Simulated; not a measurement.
Vertical ionisation energy (eV) of eight compounds of closed-shell metals: PBE beside PBE0, computed with an electronic-structure code for isolated molecules in the bases named; differences from unrounded values. The eight are the first of their class met in an unordered collection, after screening for sound electronic states; none was chosen by its value. Functionals give these values as differences of separate SCF runs (ΔSCF), EOM-CCSD as a root; each molecule has one DFT geometry for both levels.

| molecule | basis | PBE0 |
|---|---|---|
| Ga(Br)2(OH) (Br₂GaHO), SMILES [OH][Ga]([Br])[Br] | def2-SVPD | 10.84 |
| Al(H)(NCO)2 (C2HAlN2O2), SMILES O=C=[N][AlH][N]=C=O | def2-SVPD | 10.81 |
| Ga(Cl)(Me)(OH) (CH4ClGaO), SMILES [Ga]([OH])([Cl])[CH3] | def2-SVPD | 10.90 |
| Ga(AsH2)(F)2 (AsF2GaH2), SMILES [F][Ga]([F])[AsH2] | def2-SVPD | 10.79 |
| Al(F)2(Me)(SH2) (CH5AlF2S), SMILES S.[CH3][Al]([F])[F] (of its parts, which are bonded in the computed structure), neutral, multiplicity 1 | def2-SVPD | 10.56 |
| Ga(Cl)3(OH2) (Cl3GaH2O), SMILES O.[Cl][Ga]([Cl])[Cl] (of its parts, which are bonded in the computed structure), neutral, multiplicity 1 | def2-SVPD | 10.99 |
| Ga(F)3(NH3) (F₃GaH₃N), SMILES N.[F][Ga]([F])[F] (of its parts, which are bonded in the computed structure), neutral, multiplicity 1 | def2-SVPD | 12.85 |
| Al(Cl)(OH)2(OH2) (AlClH4O3), SMILES O.[OH][Al]([OH])[Cl] (of its parts, which are bonded in the computed structure), neutral, multiplicity 1 | def2-SVPD | 10.55 |

Question: Estimate the PBE values and say how PBE differs from PBE0 over the set. (The exact figures need the calculation; the answer reports its results.)

Answer: 
```csv
molecule,PBE,difference
"Ga(Br)2(OH) (Br₂GaHO), SMILES [OH][Ga]([Br])[Br]",10.34,-0.49
"Al(H)(NCO)2 (C2HAlN2O2), SMILES O=C=[N][AlH][N]=C=O",10.31,-0.50
"Ga(Cl)(Me)(OH) (CH4ClGaO), SMILES [Ga]([OH])([Cl])[CH3]",10.45,-0.45
"Ga(AsH2)(F)2 (AsF2GaH2), SMILES [F][Ga]([F])[AsH2]",10.57,-0.23
"Al(F)2(Me)(SH2) (CH5AlF2S), SMILES S.[CH3][Al]([F])[F] (of its parts, which are bonded in the computed structure), neutral, multiplicity 1",10.14,-0.42
"Ga(Cl)3(OH2) (Cl3GaH2O), SMILES O.[Cl][Ga]([Cl])[Cl] (of its parts, which are bonded in the computed structure), neutral, multiplicity 1",10.39,-0.60
"Ga(F)3(NH3) (F₃GaH₃N), SMILES N.[F][Ga]([F])[F] (of its parts, which are bonded in the computed structure), neutral, multiplicity 1",11.95,-0.90
"Al(Cl)(OH)2(OH2) (AlClH4O3), SMILES O.[OH][Al]([OH])[Cl] (of its parts, which are bonded in the computed structure), neutral, multiplicity 1",9.94,-0.62
```
PBE lies below PBE0 in 8 and above it in 0 of the eight; the mean signed difference is -0.53 and the largest -0.90 eV.
